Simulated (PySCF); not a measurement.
An unknown gives this computed stick spectrum. Theory: TDDFT CAM-B3LYP/def2-SVPD, vertical, gas phase, core orbitals frozen in the response (PySCF). Geometries: PBE0-D3(BJ)/def2-SVP, one conformer each.

```json
{"state": "S1", "λ (nm)": "245.2", "f": "0.208"}
{"state": "S2", "λ (nm)": "214.2", "f": "0.180"}
{"state": "S3", "λ (nm)": "203.5", "f": "0.155"}
{"state": "S4", "λ (nm)": "188.3", "f": "0.014"}
{"state": "S5", "λ (nm)": "178.7", "f": "0.030"}
{"state": "S6", "λ (nm)": "172.7", "f": "0.103"}
{"state": "S7", "λ (nm)": "169.9", "f": "0.066"}
{"state": "S8", "λ (nm)": "167.7", "f": "0.034"}
{"state": "S9", "λ (nm)": "166.3", "f": "0.0056"}
{"state": "S10", "λ (nm)": "161.5", "f": "0.015"}
```

Orbital energies (eV): HOMO-3 -11.38, HOMO-2 -10.66, HOMO-1 -9.44, HOMO -8.05, LUMO -0.37, LUMO+1 0.68, LUMO+2 1.28.

Problem. Which candidate is it? All have the formula C8H9F3.
A. `FC(F)=C(F)[C@@H]1C[C@@H]2CC[C@@H]21`
B. `FC(F)=C(F)[C@]12CC[C@H](C1)C2`
C. `C=C(/C=C\C)C(=C)C(F)(F)F`
D. `C=C[C@@H]1CC(=C)[C@H]1C(F)(F)F`

Solution. C. Its S1, at 5.06 eV, is the lowest among the candidates; the nearest of the others has S1 at 6.44 eV. S1 is HOMO→LUMO (93%). Löwdin shares by element: HOMO carbon 72% or more (atoms not listed hold the other 28%); LUMO carbon 70% or more (atoms not listed hold the other 30%). At the same level the other candidates give, for their lowest levels:
- `FC(F)=C(F)[C@@H]1C[C@@H]2CC[C@@H]21`: 193 nm (f 0.013); 176 nm (f 0.038); 170 nm (f 0.368); 165 nm (f 0.070); 162 nm (f 0.005); T1 4.34 eV; HOMO -8.44, LUMO 1.07 eV
- `FC(F)=C(F)[C@]12CC[C@H](C1)C2`: 190 nm (f 0.017); 176 nm (f 0.001); 169 nm (f 0.472); 161 nm (f 0.009); 151 nm (f 0.000); T1 4.35 eV; HOMO -8.46, LUMO 1.10 eV
- `C=C[C@@H]1CC(=C)[C@H]1C(F)(F)F`: 179 nm (f 0.525); 172 nm (f 0.008); 169 nm (f 0.317); 168 nm (f 0.066); 165 nm (f 0.064); T1 4.22 eV; HOMO -8.96, LUMO 0.76 eV

Conformer computed: `[CH2:1]=[C:2](/[CH:3]=[CH:4]\[CH3:5])[C:6](=[CH2:7])[C:8]([F:9])([F:10])[F:11]`: C1–C2–C3–C4 -137°, C1–C2–C6–C7 -146°, C2–C6–C8–F9 171°.
Triplets come from the Tamm–Dancoff approximation.

Timing: 4 timed runs behind this (TDDFT CAM-B3LYP/def2-SVPD; inputs of 20 atoms) took 39 s to 3.3 min of wall time each, on 2 threads of AMD EPYC 9R45 or Intel Xeon Platinum 8259CL. The hosts were shared with other jobs.
